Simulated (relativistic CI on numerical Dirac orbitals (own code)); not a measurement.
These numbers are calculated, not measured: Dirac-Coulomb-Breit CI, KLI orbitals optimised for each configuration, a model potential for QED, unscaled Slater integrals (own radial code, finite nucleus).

The strongest absorption lines from the ground level of an ion, among the configurations computed and to levels below about 1690 eV (vacuum wavelength in nm, gf): 0.83018 (0.58), 1.3102 (4), 1.3207 (0.97), 1.3657 (1.1), 2.6431 (3.9), 2.8134 (1.1), 2.8690 (1.9), 2.9788 (0.58).

Question: Which ion is it?
A. Es LXIII
B. Db LXVII
C. Db LXIX
D. Db LXXI

Answer: C. Db LXIX has 37 electrons and the ground level 4s2 4p6 4d 2D_3/2; the strongest line goes to 4s2 4p5 4d2 2D°_3/2. The pattern of lines fixes the number of electrons, and along that sequence the line energies rise steadily with the charge (about as its square where n changes within one kind of shell, about linearly where n is kept but much faster in heavy ions where fine structure, which grows about as Z⁴, sets the gap, and irregularly where shells cross), which fixes Z. Configurations outside the model, such as inner-shell arrays, can give stronger lines. At this charge energies of transitions that change n are usually good to better than 1 %, and those within a shell (Δn = 0) to a few per cent.

LS names give the leading component of a level, which can be under half, so a name can repeat, a term be missing and a line seem to break the LS rules.

Timing: the calculation behind this needed 1.4 s of wall time on one thread of Arm Neoverse V2. The host was shared, so the time is rough.
